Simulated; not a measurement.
All-electron atom: V IV in [Ne] 3s2 3p5.5 3d2 4p0.5 (fractional occupations, a model configuration). All-electron calculation, scalar-relativistic Kohn-Sham, LDA (Slater exchange, Perdew-Wang correlation), spin-unpolarised, spherical densities, point nucleus. Program: a radial shooting solver on a logarithmic mesh with Libxc functionals.

Unscreened Slater integrals over Kohn-Sham orbitals (cm^-1). Empty in this configuration: 4s.

| integral | value |
|---|---|
| F0(4p,4p) | 71024 |
| F2(4p,4p) | 37896 |
| F0(4p,3d) | 89647 |
| F2(4p,3d) | 24235 |
| G1(4p,3d) | 9713.7 |
| G3(4p,3d) | 8790.6 |
| F0(4p,3p) | 91239 |
| F2(4p,3p) | 21461 |
| G0(4p,3p) | 5815.2 |
| G2(4p,3p) | 6875.1 |
| F0(4p,3s) | 91753 |
| G1(4p,3s) | 6889.9 |
| F0(4p,4s) | 75075 |
| G1(4p,4s) | 50334 |
| F0(3d,3d) | 177520 |
| F2(3d,3d) | 84166 |
| F4(3d,3d) | 52779 |
| F0(3d,3p) | 188200 |
| F2(3d,3p) | 90499 |
| G1(3d,3p) | 112250 |
| G3(3d,3p) | 68469 |
| F0(3d,3s) | 192640 |
| G2(3d,3s) | 85960 |
| F0(3d,4s) | 99179 |
| G2(3d,4s) | 12888 |
| F0(3p,3p) | 201640 |
| F2(3p,3p) | 101360 |
| F0(3p,3s) | 206620 |
| G1(3p,3s) | 137310 |
| F0(3p,4s) | 101150 |
| G1(3p,4s) | 8350.9 |
| F0(3s,3s) | 212090 |
| F0(3s,4s) | 101790 |
| G0(3s,4s) | 6023.0 |
| F0(4s,4s) | 80170 |

Derived for the open shells (J is the average intra-shell exchange parameter used in DFT+U). 3p: J = F2/5 = 20270 cm^-1. 3d: Racah B = F2/49 - 5 F4/441 = 1119 cm^-1, C = 35 F4/441 = 4189 cm^-1, C/B = 3.74, F4/F2 = 0.627, J = (F2 + F4)/14 = 9782 cm^-1. 4p: J = F2/5 = 7579 cm^-1.

The calculation behind this took 0.1 s of wall time on one thread (processor not recorded).
